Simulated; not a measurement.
The numbers below are computed, except where a source is named.
Q: These are the eigenvalues of the occupied orbitals of an atom or ion with whole-number occupations (eV). Level of theory: scalar-relativistic Kohn-Sham, PBEsol, spin-polarised, spherical densities, point nucleus (a radial shooting solver on a logarithmic mesh with Libxc functionals).

1s down: -170750.5
1s up: -170750.5
2s up: -34004.39
2s down: -34004.30
2p up: -26211.92
2p down: -26211.84
3s up: -8992.404
3s down: -8992.370
3p up: -6902.085
3p down: -6902.050
3d up: -5536.221
3d down: -5536.157
4s up: -2501.788
4s down: -2501.710
4p up: -1825.564
4p down: -1825.492
4d up: -1305.282
4d down: -1305.197
4f up: -803.5692
4f down: -803.4897
5s up: -621.0768
5s down: -620.8944
5p up: -399.6324
5p down: -399.4737
5d up: -214.8329
5d down: -214.6713
6s up: -108.2120
6s down: -107.3231
6p up: -53.8287
6p down: -52.0744
5f up: -45.7174
5f down: -45.2728
7s up: -15.8460
6d up: -13.9228
7s down: -13.8538

Which element is it, and in what charge state? The configuration may be excited. Open shells, if any, are filled with parallel spins first.

A: Z = 107, bohrium, charge +1: Bh+ in [Rn] 5f14 6d4 7s2. The list shows which subshells hold electrons but not how many an open one holds; the 1s level, -6275 hartree, gives Z - s = 112.0 by -(Z - s)^2/2, which with screening and relativity narrows Z to a few neighbours, and the depths of the outer levels then fix element, charge and occupations together.

Timing: the calculation behind this took 0.35 s of wall time on one thread (processor not recorded).
